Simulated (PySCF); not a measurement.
C4H10BF2GaO.
Atom-mapped SMILES: `[F:1][B:2]([F:3])[C@@H:4]1[CH2:5][CH2:6][O+:7]([GaH3-:8])[CH2:9]1` (hydrogens: H10 on C4; H11, H12 on C5; H13, H14 on C6; H15, H16, H17 on Ga8; H18, H19 on C9)

The closed-shell ground state was solved at several levels (PySCF, density fitting, gas phase). The structure is a single PBE0-D3(BJ)/def2-SVP conformer in the gas phase; no vibrational or solvent corrections. The calculation is non-relativistic and has no spin–orbit coupling, an omission that weighs most on gallium.

```json
{"level": "wB97X-D/pcSseg-1", "basis functions": "227", "total energy (Eh)": "-2382.8479", "HOMO (eV)": "-9.94", "LUMO (eV)": "1.27", "gap (eV)": "11.21", "dipole (D)": "4.66"}
{"level": "wB97X-D/def2-SVPD", "basis functions": "287", "total energy (Eh)": "-2382.5284", "HOMO (eV)": "-9.90", "LUMO (eV)": "1.14", "gap (eV)": "11.04", "dipole (D)": "4.64"}
```

(1) What might PBE0/pcSseg-1 (227 basis functions) give for the same quantities?

(2) Over all these levels, which gives the widest orbital gap and which the narrowest?

(3) How far do the dipole and the HOMO energy spread over the levels?

Answers

(1) Total energy -2382.1709 Eh, HOMO -8.07 eV, LUMO -0.44 eV, gap 7.63 eV, dipole 4.61 D.

(2) wB97X-D/pcSseg-1 (range-separated hybrid) has the widest, 11.21 eV, and PBE0/pcSseg-1 (global hybrid, 25 % exact exchange) the narrowest, 7.63 eV. The two share the basis. From the narrowest to the widest the HOMO moves by -1.87 eV and the LUMO by +1.71 eV.

(3) The dipole runs from 4.61 to 4.66 D (mean 4.64 D) and the HOMO from -9.94 to -8.07 eV.

wB97X-D is run here without its empirical dispersion term; that term would change no orbital, density or response property at a fixed geometry.

Wall time of the runs with 19 atoms in the input: PBE0/pcSseg-1 NMR shielding, 53 s; wB97X-D/pcSseg-1 NMR shielding, 67 s; TDDFT wB97X-D/def2-SVPD, 7.9 min. They ran on one thread of Arm Neoverse V2. This isn't a like-for-like benchmark. The hosts were shared, so the times are rough.
